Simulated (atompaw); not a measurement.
## Scattering properties, PAW (atompaw) potential for Ge

```json
{"Element": "germanium", "Generator": "atompaw 4.2.0.5", "Type": "PAW", "Functional": "LDA (PW92)", "Relativity": "scalar-relativistic", "Frozen core": "[Ar] 3d10", "Valence charge": "4", "Reference configuration": "4s2 4p1.5 (charge +0.5)", "Partial waves": "4s (bound): rc 2.45 bohr; 4s channel at -0.1 Ry: rc 2.45 bohr; 4p (bound): rc 2.45 bohr; 4p channel at -0.1 Ry: rc 2.45 bohr; 4d channel at 0.3 Ry: rc 2.35 bohr; 4d channel at 2.4 Ry: rc 2.45 bohr", "Local potential": "bessel scheme, radius 2.35 bohr", "Core correction": "smooth core density matched at 1.70 bohr", "Augmentation charge": "sinc compensation charge, radius 1.90 bohr; PAW radius 2.45 bohr; waves and projectors: custom polynom2 7 10 vanderbiltortho"}
```

The phase is arctan(r·u′/u) with u = r·R(r), unwrapped; energies in Ry, scanned from -3 to 5 Ry. A pole is an energy at which the radial function vanishes at the test radius. The pseudo phase is shifted by a multiple of π to meet the all-electron one at the reference energy, and phase errors are pseudo minus all-electron; the curves can meet again beyond the range given. Levels narrower than the energy grid can be missing from the lists of poles.

```tsv
channel	radius (bohr)	reference energy (Ry)	poles, all-electron	poles, pseudo	unbroken range about the reference energy with phases within 0.05 rad	phase error 1 Ry above the reference energy (rad)
s	2.47	-1.16	-0.06	-0.06	below 2.5	-0.000
p	2.47	-0.56	1.13	1.13	below 4.2	-0.000
d	2.47	0.30	-2.45, 3.25	3.23	-2.2 to 4.5	-0.003
```

Phases in the d channel:

```
E (Ry)  all-electron  pseudo
 -3.00         1.314  -1.801
 -2.76         1.282  -1.810
 -2.52         0.596  -1.821
 -2.28        -1.782  -1.833
 -2.04        -1.823  -1.847
 -1.80        -1.849  -1.863
 -1.56        -1.872  -1.882
 -1.32        -1.898  -1.905
 -1.08        -1.928  -1.933
 -0.84        -1.964  -1.968
 -0.60        -2.011  -2.014
 -0.36        -2.074  -2.075
 -0.12        -2.161  -2.162
  0.12        -2.292  -2.293
  0.36        -2.501  -2.501
  0.60        -2.843  -2.844
  0.84        -3.329  -3.332
  1.08        -3.795  -3.798
  1.32        -4.108  -4.110
  1.56        -4.299  -4.301
  1.80        -4.422  -4.423
  2.04        -4.505  -4.506
  2.28        -4.566  -4.566
  2.52        -4.614  -4.614
  2.76        -4.652  -4.652
  3.00        -4.683  -4.684
  3.24        -4.711  -4.714
  3.48        -4.737  -4.742
  3.72        -4.761  -4.769
  3.96        -4.784  -4.798
  4.20        -4.807  -4.831
  4.44        -4.832  -4.872
  4.68        -4.858  -4.929
  4.92        -4.888  -5.021
```

The atompaw run behind this took 6.4 s of wall time on one thread (processor not recorded).
